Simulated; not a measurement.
Exchange energies: the exact (Fock) value of the Kohn-Sham orbitals and density-functional approximations, in hartree. Species: Eu [Xe] 4f7 6s2; Sn3+ [Kr] 4d10 5s1; Cu [Ar] 3d10 4s1; Cu+ [Ar] 3d10. Method: non-relativistic Kohn-Sham, LDA (Slater exchange, Perdew-Wang correlation), spin-polarised, spherical densities, point nucleus; computed with a radial shooting solver on a logarithmic mesh with Libxc functionals. Every spin shell is full or empty, so the densities are truly spherical. Functionals are evaluated on that one density, not self-consistently.

functional,Eu,Sn3+,Cu,Cu+
exact,-230.211,-157.950,-65.4876,-65.4006
LDA,-220.57,-150.26,-61.822,-61.680
B88,-230.68,-157.98,-65.860,-65.714
PBEsol,-225.87,-154.36,-64.016,-63.873
PW91,-230.63,-157.92,-65.827,-65.678
PW86,-229.91,-157.63,-65.939,-65.784
WC,-228.87,-156.57,-65.107,-64.959
AM05,-221.16,-150.80,-62.177,-62.043
SOGGA,-225.85,-154.34,-64.002,-63.859
G96,-231.50,-158.49,-66.001,-65.858
TPSS,-229.71,-157.49,-65.801,-65.660
Tao-Mo,-228.63,-156.66,-65.420,-65.275

Cost: 4 timed runs behind this took 0.24 to 0.38 s of wall time each, on one thread (processor not recorded).
